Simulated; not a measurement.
Fractional charge and spin in the 6p shell of einsteinium: the spin-up occupation runs from 2 to 3 and the spin-down occupation from 2 to 3; the fullest corner is Es3+, [Hg] 5f(up 5, down 5) 6p(up 3, down 3). Calculated with a radial shooting solver on a logarithmic mesh with Libxc functionals: scalar-relativistic Kohn-Sham, PBE, spin-polarised, spherical densities, finite nucleus; Fermi nuclear charge, rms radius of each element as measured or else 0.836 A^(1/3) + 0.57 fm. Energy (eV) minus the two flat planes that join the four corners (they meet along the diagonal where the two added fractions sum to one electron); zero is where a piecewise linear energy would lie.

down \ up,2,2.25,2.5,2.75,3
2,0.000,-1.257,-1.672,-1.251,0.000
2.25,-1.257,-1.619,-1.148,0.151,-1.206
2.5,-1.672,-1.148,0.202,-1.107,-1.603
2.75,-1.251,0.151,-1.107,-1.555,-1.199
3,0.000,-1.206,-1.603,-1.199,0.000

Corners above the fullest one (they belong to Es4+ and the next ion): (up 3, down 2) 58.571 eV, (up 2, down 3) 58.571 eV, (up 2, down 2) 131.05 eV. With half an added electron in each spin the energy lies 0.202 eV from the planes, and with half an added electron in spin up alone -1.672 eV. The planes are only a guide here: the flat-plane condition holds for ground states with one frontier orbital, while this shell lies below other occupied shells, so the corners above the fullest one are inner-hole states and not the ground states of those ions.

Time and hardware: 15 timed runs behind this needed 0.27 to 0.29 s of wall time each (median 0.28 s), on one thread (processor not recorded).
